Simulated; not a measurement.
Results of a calculation; reference values are marked as such.
All-electron atom: U XIV in [Xe] 4f14 5d10 6s1.

Level of theory: Dirac Kohn-Sham, PBEsol, spin-unpolarised, spherical densities, finite nucleus; Fermi nuclear charge, rms radius 5.8571 fm (a radial shooting solver on a logarithmic mesh with Libxc functionals).

Energy parts (eV):
| part | energy |
|---|---|
| total | -762328.52 |
| kinetic | 932205.95 |
| electron-nucleus | -1949699.28 |
| Hartree | 267793.02 |
| exchange-correlation | -12628.20 |

Orbitals (lengths in bohr, moments of r in powers of bohr; <r^-3> diverges for s and p1/2; r(90%) holds 90 % of the orbital's charge):
orbital,occ.,eigenvalue (eV),r(90%),<r^-3>,<r^4>,<1/r>
1s1/2,2,-115818.2,0.0253,-,1.965e-07,122.4
2s1/2,2,-21801.94,0.0895,-,0.00002666,30.95
2p1/2,2,-21055.11,0.0775,-,0.00001521,30.94
2p3/2,4,-17230.23,0.0910,35320,0.00002872,22.79
3s1/2,2,-5658.582,0.217,-,0.0009479,11.27
3p1/2,2,-5313.579,0.209,-,0.0008023,11.19
3p3/2,4,-4432.325,0.235,8760,0.001275,9.029
3d3/2,4,-3876.678,0.210,1559,0.0008069,8.933
3d5/2,6,-3697.750,0.217,1200,0.0009214,8.498
4s1/2,2,-1594.011,0.458,-,0.01922,4.834
4p1/2,2,-1437.585,0.461,-,0.01953,4.728
4p3/2,4,-1207.359,0.512,2314,0.02974,3.986
4d3/2,4,-955.7006,0.520,386.6,0.03118,3.807
4d5/2,6,-913.2832,0.536,289.6,0.03502,3.654
4f5/2,6,-582.6624,0.544,71.54,0.03706,3.390
4f7/2,8,-571.5790,0.552,66.97,0.03920,3.333
5s1/2,2,-509.1270,0.934,-,0.3353,2.162
5p1/2,2,-447.6611,0.976,-,0.3960,2.057
5p3/2,4,-391.5030,1.08,566.9,0.5891,1.790
5d3/2,4,-299.3934,1.20,81.53,0.8930,1.595
5d5/2,6,-290.5531,1.23,60.88,0.9905,1.543
6s1/2,1,-222.5946,1.78,-,4.522,1.062
6p1/2,0,-199.7917,1.89,-,5.724,0.9982
6p3/2,0,-183.5991,2.05,168.3,7.839,0.9042
7s1/2,0,-126.9712,2.96,-,34.96,0.6325

The highest occupied level is 6s1/2 at -222.59 eV. Summed over all electrons, <r^2> = 19.59 bohr^2, which gives a Langevin (diamagnetic) susceptibility term of -15.5 x 10^-6 cm^3/mol. For comparison, the ionisation energy in NIST's Atomic Spectra Database is 227 eV (theoretical). In exact Kohn-Sham theory the highest level is minus the ionisation energy; the functional's error, spin-orbit coupling or QED terms that a run lacks, the filling of open shells and the uncertainty of a tabulated value can all part the two. The electron density at the nucleus is 6.126e+06 e/bohr^3. The density falls to 0.001 e/bohr^3 at r = 2.27 bohr.

Beside tabulated values, note that spin-unpolarised runs miss the spin-polarisation part of the exchange energy of open shells.

The run behind this took 0.23 s (wall time) on one thread (processor not recorded).
